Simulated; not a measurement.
Neutral livermorium, 116 electrons, occupied as [Rn] 5f14 6d10 7s2 7p4 (a chosen configuration; the ground configuration is not known).

All-electron calculation, scalar-relativistic Kohn-Sham, PBE, spin-polarised, spherical densities, point nucleus; open shells are filled with parallel spins first (spin-orbit coupling, left out, can overturn this in heavy ions). Program: a radial shooting solver on a logarithmic mesh with Libxc functionals.

Energy parts (hartree):
total: -51907.0033
kinetic: 73394.5202
electron-nucleus: -142689.8696
Hartree: 18123.2977
exchange-correlation: -734.9516

Orbitals (lengths in bohr, moments of r in powers of bohr):
orbital,occ.,eigenvalue (hartree),<1/r>
1s up,1,-7888.071,215.9
1s down,1,-7888.071,215.9
2s up,1,-1637.897,50.55
2s down,1,-1637.897,50.55
2p up,3,-1179.702,32.96
2p down,3,-1179.702,32.96
3s up,1,-442.6332,17.59
3s down,1,-442.6328,17.59
3p up,3,-321.4170,12.92
3p down,3,-321.4166,12.92
3d up,5,-256.5767,11.53
3d down,5,-256.5764,11.53
4s up,1,-129.0497,7.603
4s down,1,-129.0492,7.603
4p up,3,-90.06248,5.902
4p down,3,-90.06197,5.902
4d up,5,-65.43925,5.254
4d down,5,-65.43872,5.254
4f up,7,-43.28270,4.880
4f down,7,-43.28220,4.880
5s up,1,-34.98680,3.598
5s down,1,-34.98584,3.598
5p up,3,-21.94146,2.842
5p down,3,-21.94060,2.842
5d up,5,-12.84346,2.434
5d down,5,-12.84237,2.434
5f up,7,-4.61144,2.019
5f down,7,-4.60994,2.019
6s up,1,-7.14239,1.671
6s down,1,-7.13988,1.670
6p up,3,-3.45970,1.262
6p down,3,-3.45756,1.263
6d up,5,-0.96731,0.9189
6d down,5,-0.95891,0.9240
7s up,1,-0.81915,0.6647
7s down,1,-0.79286,0.6725
7p up,3,-0.20691,0.4148
7p down,1,-0.16661,0.4106

The highest occupied level is 7p down at -4.534 eV. Summed over all electrons, <r^2> = 96.80 bohr^2, which gives a Langevin (diamagnetic) susceptibility term of -76.7 x 10^-6 cm^3/mol. Spin moment in Bohr magnetons: 2.

The run behind this took 0.45 s of wall time on one thread of Arm Neoverse V2. The host was shared with other jobs, which can slow a run.
